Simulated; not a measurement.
```yaml
crystal:
  periodic: [false, false, false]
  atoms:
    - {symbol: F, position_ang: [-4.398872, 1.646809, -4.789702]}
    - {symbol: C, position_ang: [-5.371758, 0.870048, -1.697996]}
    - {symbol: F, position_ang: [-6.284815, -2.339695, -1.693344]}
    - {symbol: C, position_ang: [-2.566752, 1.342987, 0.730251]}
    - {symbol: F, position_ang: [-2.109745, 4.676373, 1.138843]}
    - {symbol: C, position_ang: [0.568401, -0.257129, -0.429311]}
    - {symbol: O, position_ang: [2.745996, -0.344058, 2.323443]}
    - {symbol: C, position_ang: [5.801283, -1.419787, 1.697436]}
    - {symbol: F, position_ang: [7.390604, 0.481904, -0.479290]}
    - {symbol: F, position_ang: [7.472347, -1.414369, 4.488250]}
    - {symbol: F, position_ang: [5.826738, -4.485648, 0.467153]}
    - {symbol: H, position_ang: [-7.501302, 2.396768, -1.067585]}
    - {symbol: H, position_ang: [-3.317188, 0.301292, 3.102158]}
    - {symbol: H, position_ang: [0.051147, -2.759250, -1.282764]}
    - {symbol: H, position_ang: [1.639955, 1.179324, -2.435103]}
basis:
  gaussian: {orbitals: "6-31G*"}
hamiltonian: {xc: {name: SVWN5}}
scf: {lower_state_search: light}
```

```sh
$ dft run in.yaml --threads 4 --pin off --events-out ev --progress --plain --max-ram 66560MiB --backend cpu
```

Shortened log:

```
Functional definition: SVWN5
1731 factors; their error is unknown
mean field evaluation 1: about -22209.3918 eV, gradient 1.6e2 eV
mean field evaluation 2: about -18310.7096 eV, gradient 5.6e2 eV
mean field evaluation 4: about -20704.1188 eV, gradient 3.4e2 eV
mean field evaluation 8: about -22319.9957 eV, gradient 4.1e1 eV
mean field evaluation 16: about -22327.5060 eV, gradient 1.9e0 eV
mean field evaluation 32: about -22327.4762 eV, gradient 1.3e-2 eV
mean field evaluation 64: about -22327.4777 eV, gradient 1.9e-3 eV
mean field evaluation 128: about -22327.4776 eV, gradient 4.6e-2 eV
mean field evaluation 320: about -22327.4775 eV, gradient 3.1e-3 eV
mean field evaluation 352: about -22327.4783 eV, gradient 3.5e-4 eV
mean field evaluation 384: about -22327.4765 eV, gradient 2.3e-4 eV
mean field evaluation 480: about -22327.4791 eV, gradient 4.3e-3 eV
mean field evaluation 576: about -22327.4788 eV, gradient 1.8e-3 eV
mean field -22327.47914458 eV, -820.5197244545 hartree, gradient 7.5e-6 eV, S^2 0.000000; 19 other end points of the search recorded, 0 dependent functions left out
reference -22327.47920140 eV, -820.5197265426 hartree; 45, 45 occupied and 128, 128 virtual orbitals, 1731 factors
Total energy: -22327.47920140 eV, -820.5197265426 hartree
```

(1) What is wrong with this run?

Answers

(1) The geometry is stretched to more than twice its size. Self-consistency was reached. The result belongs to that input, not to the molecule as meant.
